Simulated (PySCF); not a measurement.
**Computed vibrations of [Ce(NC)2]2+**

[Ce(NC)2]2+ (singlet). PySCF 2.14.0, RKS PBE0, Ce lcecp-2-SVP with ECP46, N def2-SVP, C def2-SVP; non-relativistic Hamiltonian with scalar-relativistic core potentials where named; density fitting; no spin-orbit coupling. Central differences of gradients.

```xyz
5

Ce    0.0000    0.0000   -0.4529
N     1.5869    0.0000    0.8386
C     2.4994    0.0000    1.6614
N    -1.5869    0.0000    0.8386
C    -2.4994    0.0000    1.6614
```

Run from Python with OMP_NUM_THREADS=2. Where DIIS fails, smearing, a level shift and second-order steps follow.
It took 32 s on 2 threads of Intel(R) Xeon(R) Platinum 8488C (Sapphire Rapids), on a shared host.

Task: What are the harmonic wavenumbers and infrared intensities?

Result: Modes are labelled in C2v; negative numbers are unstable modes, those under 60 cm⁻¹ near the noise; a finer grid moves soft modes by up to 10 cm⁻¹.
```json
{"cm⁻¹": "79", "km/mol": "0.7", "symmetry": "a1"}
{"cm⁻¹": "182", "km/mol": "4.1", "symmetry": "b2"}
{"cm⁻¹": "186", "km/mol": "0.0", "symmetry": "a2"}
{"cm⁻¹": "196", "km/mol": "14.8", "symmetry": "b1"}
{"cm⁻¹": "248", "km/mol": "7.2", "symmetry": "a1"}
{"cm⁻¹": "557", "km/mol": "130.6", "symmetry": "b2"}
{"cm⁻¹": "568", "km/mol": "22.6", "symmetry": "a1"}
{"cm⁻¹": "1857", "km/mol": "1942.7", "symmetry": "b2"}
{"cm⁻¹": "1927", "km/mol": "657.5", "symmetry": "a1"}
```

Task: Is this a minimum?

Result: Yes. Ideal gas at 298.15 K and 1 bar: S = 339.7 J/(mol K), Cp = 81.6 J/(mol K), H − H(0 K) = 18.8 kJ/mol (rigid rotor, harmonic modes, spin degeneracy alone).
